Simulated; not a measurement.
All-electron atom: As+ in [Ar] 3d10 4s2 4p2.

Calculated with a radial shooting solver on a logarithmic mesh with Libxc functionals: scalar-relativistic Kohn-Sham, PBEsol, spin-polarised, spherical densities, point nucleus; open shells are filled with parallel spins first.

Energy parts (eV):
part                       energy
total                  -61467.945
kinetic                 62646.480
electron-nucleus      -147910.920
Hartree                 26021.421
exchange-correlation    -2224.926

Orbitals (lengths in bohr, moments of r in powers of bohr; r(max) is where P^2 peaks; r(90%) holds 90 % of the orbital's charge):
orbital  occ.  eigenvalue (eV)  r(90%)      <r>   <1/r>   r(max)
1s up       1        -11719.82  0.0814  0.04552   33.45  0.02975
1s down     1        -11719.73  0.0814  0.04552   33.45  0.02975
2s up       1        -1495.228   0.314   0.2029   7.363   0.1702
2s down     1        -1495.185   0.314   0.2029   7.363   0.1702
2p up       3        -1312.692   0.289   0.1773   7.218   0.1363
2p down     3        -1312.610   0.289   0.1773   7.218   0.1363
3s up       1        -199.5878   0.894   0.5988   2.384   0.5219
3s down     1        -199.4757   0.894   0.5987   2.384   0.5220
3p up       3        -143.1577   0.948   0.6177   2.231   0.5211
3p down     3        -143.0255   0.947   0.6173   2.232   0.5211
3d up       5         -50.3579    1.14   0.6794   1.906   0.4764
3d down     5         -50.1366    1.13   0.6755   1.912   0.4762
4s up       1         -24.1023    2.79    1.876  0.6996    1.602
4s down     1         -22.2072    2.79    1.867  0.7069    1.582
4p up       2         -14.0859    3.46    2.288  0.5660    1.904
4p down     0         -12.1330    3.55    2.323  0.5623    1.890

The highest occupied level is 4p up at -14.086 eV. Summed over all electrons, <r^2> = 29.75 bohr^2, which gives a Langevin (diamagnetic) susceptibility term of -23.6 x 10^-6 cm^3/mol. The density falls to 0.001 e/bohr^3 at r = 3.93 bohr.

Run on one thread of a shared host, so times are rough (Arm Neoverse V1): 0.2 s of CPU time, 0.2 s wall, 16 iterations on 2546 mesh points.
